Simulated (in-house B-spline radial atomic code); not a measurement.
Ra²⁺. Computed with a B-spline radial atomic code. Model: non-relativistic spherical atom: semilocal Troullier-Martins pseudo-atom, one channel per l, against all electrons, high spin, G0W0 and RPA with empty states to l = 8, local potential for every l without a channel, a model core (radius 0 = none) keeps its share of the functional.

The core holds an angular momentum without a channel of its own, so the local potential lets valence electrons into it.

Without relativity these are model numbers for so heavy an element.

What the tables leave out is listed at the end.

The pseudopotential gives back the lowest level of each angular momentum of its own functional in the configuration it was made in; a second state of the same l is only approximately right. Exact exchange, RPA and GW see the smooth pseudo-orbitals and miss the exchange with the core, for which the functional's share stands in. The column with an uncorrelated core keeps all orbitals and exact exchange, and so separates missing core correlation from pseudisation. Only the three outermost levels and the lowest empty one were computed. RPA here is direct RPA, with no exchange kernel, and its energies carry an (l + 1/2)⁻⁴ tail. A hybrid on a potential with a model core restores only its own semilocal share of the core's exchange.

Command:
```bash
python run_psgw.py task.json out
```
Settings (lengths in bohr, energies in hartree):
```
Z                      88
electrons              86
configuration          [Xe] 4f14 5d10 6s2 6p6
generated_in           [Rn] 7s2
functional             pbe,pbe
core_shells            14
radius_factor          0.9
core_correction        True
```

Cost of the run: 13 s on 1 thread of AMD EPYC 9R14 (Zen 4), with other jobs on the host.

Given: made with PBE; model core radius 1.543 bohr; local radius 1.97 bohr; mean-field start PBE.

Valence shells of the generating configuration: 6p, 7s.

Channel: s 3.4, p 1.718, d 2.403 (radii in bohr).

Computed: largest level miss in the spin-unpolarised generating configuration 0 eV; valence RPA correlation energy all-electron orbitals -0.23559 hartree; all-electron RPA polarisability, core included 13.183 bohr³; pseudo-atom RPA polarisability 13.776 bohr³.

```tsv
level	occupied	mean-field all-electron (eV)	mean-field pseudo minus all (eV)	G0W0 all-electron (eV)	G0W0 uncorrelated core minus all (eV)	G0W0 pseudo minus all (eV)	exchange self-energy all-electron (eV)	exchange self-energy pseudo (eV)
6p	1	-28.3	0.024	-33.346	0.067	0.907	-21.658	-14.162
6d (empty)	0	-12.738	0.009	-9.7695	0.294	0.144	-5.6583	-3.1142
```

Task: What is the valence RPA correlation energy pseudo?

Result: -0.34947 hartree.

Given: mean-field start PBE0.

Computed: valence RPA correlation energy all-electron orbitals -0.21593 hartree; valence RPA correlation energy pseudo -0.32597 hartree; pseudo-atom RPA polarisability 13.605 bohr³.

```
     level  occupied  mean-field all-electron (eV)  mean-field pseudo minus all (eV)  G0W0 all-electron (eV)  G0W0 uncorrelated core minus all (eV)  G0W0 pseudo minus all (eV)  exchange self-energy all-electron (eV)  exchange self-energy pseudo (eV)
        6p         1                       -29.769                             0.822                 -33.501                                  0.091                       1.335                                 -21.612                           -13.992
6d (empty)         0                        -11.79                            -0.001                 -9.6739                                   0.28                       0.069                                 -5.3714                           -3.0104
```

Task: What is the all-electron RPA polarisability, core included?

Result: 12.108 bohr³.

Among the listed levels the largest G0W0 shift of the pseudo-atom is +1.33 eV, for 6p on the PBE0 start, while leaving the core uncorrelated moves that level by +0.09 eV. So pseudisation and the lost core exchange, not the missing core correlation, make the error. Not in the tables (levels of low weight, unsolved or above zero; the highest and the empty levels are kept at any weight): no Hartree-Fock pseudo-atom is run with a model core.
